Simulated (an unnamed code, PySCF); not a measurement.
Base molecule (SMILES): C#N (CHN) [formonitrile]. Structures are relaxed separately at B3LYP-D3(BJ)/def2-TZVP in the unnamed code. Cores are frozen in the correlated levels unless marked. No spin-orbit coupling. Non-relativistic. CBS(X,Y): correlation extrapolated as X^-3; Hartree-Fock from the larger set. The bracket is a focal-point correction in the basis named. Rows marked 298 K are enthalpies with B3LYP-D3(BJ) harmonic zero-point and thermal terms from PySCF.

Levels, all with the unnamed code: PBE/def2-TZVPD, and a column headed coupled cluster (CCSD(T) or an MP2 limit with a CCSD(T) correction), which has limits of its own: proton affinity at N, 298 K at RI-MP2/CBS(cc-pVTZ,cc-pVQZ)+[CCSD(T)-MP2]/cc-pVTZ.

```json
[
 {"property of the base": "proton affinity at N, 298 K (to C#[NH+]) (kcal/mol)", "coupled cluster": "170.2", "PBE": "169.3"}
]
```

### Question
What happens with H on C replaced by CH3, giving CC#N? Give the coupled-cluster values, and the shifts at both levels.

### Answer
proton affinity at N, 298 K (to CC#[NH+]) 186.8 kcal/mol (+16.6; PBE +19.5).

### Question
What happens with H on C replaced by CF3, giving N#CC(F)(F)F? Give the coupled-cluster values, and the shifts at both levels.

### Answer
proton affinity at N, 298 K (to [NH+]#CC(F)(F)F) 161.9 kcal/mol (-8.3; PBE -6.0).
